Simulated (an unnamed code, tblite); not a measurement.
Cost and result up the ladder for SiMeF3 (CH3F3Si) (8 atoms). Total charge 0; singlet. Geometry: PBE-D4/def2-SVP.

Cartesian coordinates in Å:
```
Si 0.561 -0.150 -0.610
C -0.668 0.178 0.726
H -0.281 0.940 1.431
H -0.880 -0.748 1.295
H -1.619 0.551 0.297
F 0.032 -1.271 -1.653
F 1.970 -0.684 -0.014
F 0.885 1.184 -1.471
```

The unnamed code on 4 threads of Arm Neoverse V2 on a shared host; xTB runs through tblite. Times are rough, summed over both states, and most runs start from the orbitals of an earlier one. PBE0-D4/def2-TZVP serves as the yardstick here, not as an exact answer. The other state is a doublet.

The xTB rows come from tblite.

Raw xTB energies of ions are shifted by several eV.

```csv
level,functions,wall time
GFN2-xTB,28,-
GFN1-xTB,31,-
PBE-D4/def2-TZVP (with forces),179,3.9 s
PBE0-D4/def2-TZVP,179,4.7 s
r2SCAN-D4/def2-TZVP,179,7.3 s
```

Task: Estimate what each level gives for the vertical IE (eV).

Result: 
```tsv
level	vertical IE (eV)	difference from PBE0-D4/def2-TZVP (eV)
GFN2-xTB	16.32	3.35
GFN1-xTB	16.48	3.50
PBE-D4/def2-TZVP (with forces)	12.47	-0.50
PBE0-D4/def2-TZVP	12.98	0.00
r2SCAN-D4/def2-TZVP	12.68	-0.29
```
